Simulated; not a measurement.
Input (PBE/6-31G* with LANL2DZ past Ar): The .json file joins the Basis Set Exchange's 6-31G* for atoms up to Ar and LANL2DZ past it.

Input:
```yaml
crystal:
  periodic: [false, false, false]
  atoms:
    - {symbol: Br, position_ang: [0.42877900, 0.09205900, 0.55726900]}
    - {symbol: H, position_ang: [-0.38460800, 1.11982300, 1.13864600]}
    - {symbol: O, position_ang: [-1.38649400, -0.34871600, -1.87152700]}
    - {symbol: H, position_ang: [-1.80168300, -1.23196200, -1.90147100]}
    - {symbol: H, position_ang: [-0.97347100, -0.11130900, -2.72384800]}
    - {symbol: H, position_ang: [-0.75555500, -0.20886900, -1.04554100]}
basis:
  gaussian:
    orbitals: 6-31Gs+LANL2DZ.json
hamiltonian:
  xc: {name: PBE}
total_charge: 1
relax: {f_tol: 0.003, max_steps: 120}
```

From the output:

```
reference -2459.30558830 eV, -90.3778133929 hartree; 9, 9 occupied and 22, 22 virtual orbitals, 412 factors
relax step   2: F+E_penalty+E_count = -2459.30556822 eV  Δ(F+E_penalty+E_count) = -3.366e-2 eV  max|allowed force component| = 4.138e-1 eV/Å  Δτ_max = 0.1716 Å  (25 SCF iters, accepted)
these checks for a lower state are left out or cut short: starts, cluster_reference, orbital_swaps, neighbouring_geometries, increment
integrals: 0.01 GiB planned
412 factors; integrals over basis functions are off by at most 3.9e-4 eV
mean field: 0.06 GiB planned
mean field -2459.31488646 eV, -90.3781550940 hartree, gradient 2.6e-5 eV, S^2 0.000000; 0 other end points of the search recorded, 0 dependent functions left out
the calculation of the forces begins
reference -2459.31490632 eV, -90.3781558238 hartree; 9, 9 occupied and 22, 22 virtual orbitals, 412 factors
relax step   3: F+E_penalty+E_count = -2459.31488646 eV  Δ(F+E_penalty+E_count) = -9.318e-3 eV  max|allowed force component| = 2.492e-1 eV/Å  Δτ_max = 0.1348 Å  (23 SCF iters, accepted)
these checks for a lower state are left out or cut short: starts, cluster_reference, orbital_swaps, neighbouring_geometries, increment
integrals: 0.01 GiB planned
412 factors; integrals over basis functions are off by at most 3.8e-4 eV
mean field: 0.06 GiB planned
mean field evaluation 32: about -2459.3277 eV, gradient 1.0e-2 eV
mean field -2459.32611186 eV, -90.3785676199 hartree, gradient 9.6e-6 eV, S^2 0.000000; 0 other end points of the search recorded, 0 dependent functions left out
the calculation of the forces begins
reference -2459.32613153 eV, -90.3785683427 hartree; 9, 9 occupied and 22, 22 virtual orbitals, 412 factors
relax step   4: F+E_penalty+E_count = -2459.32611186 eV  Δ(F+E_penalty+E_count) = -1.123e-2 eV  max|allowed force component| = 8.104e-2 eV/Å  Δτ_max = 0.0356 Å  (23 SCF iters, accepted)
these checks for a lower state are left out or cut short: starts, cluster_reference, orbital_swaps, neighbouring_geometries, increment
integrals: 0.01 GiB planned
412 factors; integrals over basis functions are off by at most 3.8e-4 eV
mean field: 0.06 GiB planned
mean field -2459.32627280 eV, -90.3785735341 hartree, gradient 1.1e-5 eV, S^2 0.000000; 0 other end points of the search recorded, 0 dependent functions left out
the calculation of the forces begins
reference -2459.32629242 eV, -90.3785742552 hartree; 9, 9 occupied and 22, 22 virtual orbitals, 412 factors
relax step   5: F+E_penalty+E_count = -2459.32627280 eV  Δ(F+E_penalty+E_count) = -1.609e-4 eV  max|allowed force component| = 8.727e-2 eV/Å  Δτ_max = 0.0122 Å  (20 SCF iters, accepted)
these checks for a lower state are left out or cut short: starts, cluster_reference, orbital_swaps, neighbouring_geometries, increment
integrals: 0.01 GiB planned
412 factors; integrals over basis functions are off by at most 3.8e-4 eV
mean field: 0.06 GiB planned
mean field -2459.32640529 eV, -90.3785784033 hartree, gradient 1.0e-5 eV, S^2 0.000000; 0 other end points of the search recorded, 0 dependent functions left out
the calculation of the forces begins
reference -2459.32642492 eV, -90.3785791246 hartree; 9, 9 occupied and 22, 22 virtual orbitals, 412 factors
relax step   6: F+E_penalty+E_count = -2459.32640529 eV  Δ(F+E_penalty+E_count) = -1.325e-4 eV  max|allowed force component| = 1.718e-3 eV/Å  Δτ_max = 0.0028 Å  (20 SCF iters, accepted)
integrals: 0.01 GiB planned
412 factors; integrals over basis functions are off by at most 3.8e-4 eV
mean field: 0.06 GiB planned
mean field evaluation 64: about -2459.3264 eV, gradient 1.5e-3 eV
mean field -2459.32640529 eV, -90.3785784033 hartree, gradient 1.0e-5 eV, S^2 0.000000; 1 other end points of the search recorded, 0 dependent functions left out
the calculation of the forces begins
reference -2459.32642492 eV, -90.3785791246 hartree; 9, 9 occupied and 22, 22 virtual orbitals, 412 factors
Total energy: -2459.32642492 eV, -90.3785791246 hartree
Atom 0 at     0.433505     0.100876     0.574044 Å, force     0.001718    -0.000667     0.000821 eV/Å
Atom 1 at    -0.327082     1.166441     1.260105 Å, force    -0.001151     0.000482    -0.000503 eV/Å
Atom 2 at    -1.439755    -0.339654    -1.912817 Å, force    -0.001582     0.001102    -0.000091 eV/Å
Atom 3 at    -1.782256    -1.270524    -1.933320 Å, force    -0.000590    -0.001315     0.000773 eV/Å
Atom 4 at    -0.953454    -0.149072    -2.756283 Å, force     0.001054     0.000909    -0.000859 eV/Å
Atom 5 at    -0.803990    -0.197041    -1.078201 Å, force     0.000552    -0.000511    -0.000140 eV/Å
Dipole moment:    -0.964250    -0.277872    -1.349748 e Å
```

The dipole moment of an ion depends on the origin.

The geometry given is a B3LYP-D3(BJ)/def2-TZVP minimum.
